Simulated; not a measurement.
Species: trihydroxy(methoxy)silane, CH6O4Si, net charge 0, singlet state. 
Structure (B3LYP-D3(BJ)/def2-TZVP minimum search):
SMILES: CO[Si](O)(O)O
```xyz
12

C      2.1679     0.1378    -0.7755
O      0.7912     0.4715    -0.9006
Si    -0.3771    -0.0120     0.1235
O     -0.7248    -1.6115     0.0844
O      0.1625     0.3062     1.6341
O     -1.7411     0.7785    -0.3119
H      2.7174     0.6934    -1.5347
H      2.5480     0.4076     0.2121
H      2.3250    -0.9318    -0.9374
H     -1.3147    -1.9128    -0.6111
H     -0.2605    -0.1570     2.3610
H     -1.6453     1.6851    -0.6138
```
Charge 0, spin multiplicity 1.

Property: vertical triplet-singlet gap (E(triplet) - E(singlet); each state is the SCF solution reached for its spin), in eV. Valence correlation only, unless marked. Open shells are spin-unrestricted. No spin-orbit coupling. No relativistic terms. CBS marks a two-point X^-3 extrapolation of the correlation energy; Hartree-Fock from the larger set.

```json
[
 {"level": "HF/aug-cc-pV(D+d)Z", "program": "unnamed code", "vertical triplet-singlet gap (eV)": "7.10"},
 {"level": "r2SCAN/def2-TZVPD", "program": "unnamed code", "vertical triplet-singlet gap (eV)": "6.82"},
 {"level": "B3LYP/def2-TZVPD", "program": "unnamed code", "vertical triplet-singlet gap (eV)": "7.01"},
 {"level": "wB97M-V/def2-TZVPD", "program": "unnamed code", "vertical triplet-singlet gap (eV)": "7.70"},
 {"level": "RI-MP2/CBS(aug-cc-pV(T+d)Z,aug-cc-pV(Q+d)Z)", "program": "unnamed code", "vertical triplet-singlet gap (eV)": "8.56"},
 {"level": "CCSD(T)/aug-cc-pV(D+d)Z", "program": "unnamed code", "vertical triplet-singlet gap (eV)": "7.57"}
]
```
